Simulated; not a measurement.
Mt, 109 electrons, occupied as [Rn] 5f14 6d7 7s2 (a chosen configuration; the ground configuration is not known). All-electron calculation, Dirac Kohn-Sham, LDA (Slater exchange, Perdew-Wang correlation), spin-unpolarised, spherical densities, finite nucleus; open shells fill j = l - 1/2 first; Fermi nuclear charge, rms radius 6.02 fm (estimated from 0.836 A^(1/3) + 0.57 fm). Program: a radial shooting solver on a logarithmic mesh with Libxc functionals.

Unscreened Slater integrals over Kohn-Sham orbitals (hartree). Large and small components are both included.

| integral | value |
|---|---|
| F0(6d5/2,6d5/2) | 0.43683 |
| F2(6d5/2,6d5/2) | 0.22447 |
| F4(6d5/2,6d5/2) | 0.14741 |
| F0(6d5/2,6d3/2) | 0.45657 |
| F2(6d5/2,6d3/2) | 0.23476 |
| G2(6d5/2,6d3/2) | 0.23341 |
| G4(6d5/2,6d3/2) | 0.15386 |
| F0(6d5/2,7s1/2) | 0.36993 |
| G2(6d5/2,7s1/2) | 0.14389 |
| F0(6d5/2,6p3/2) | 0.51823 |
| F2(6d5/2,6p3/2) | 0.24414 |
| G1(6d5/2,6p3/2) | 0.27322 |
| G3(6d5/2,6p3/2) | 0.17020 |
| F0(6d3/2,6d3/2) | 0.47922 |
| F2(6d3/2,6d3/2) | 0.24897 |
| F0(6d3/2,7s1/2) | 0.38046 |
| G2(6d3/2,7s1/2) | 0.12948 |
| F0(6d3/2,6p3/2) | 0.55241 |
| F2(6d3/2,6p3/2) | 0.27333 |
| G1(6d3/2,6p3/2) | 0.32370 |
| G3(6d3/2,6p3/2) | 0.20147 |
| F0(7s1/2,7s1/2) | 0.33389 |
| F0(7s1/2,6p3/2) | 0.40857 |
| G1(7s1/2,6p3/2) | 0.055614 |
| F0(6p3/2,6p3/2) | 0.67667 |
| F2(6p3/2,6p3/2) | 0.36986 |

Run time: the calculation behind this took 0.16 s on one thread (processor not recorded).
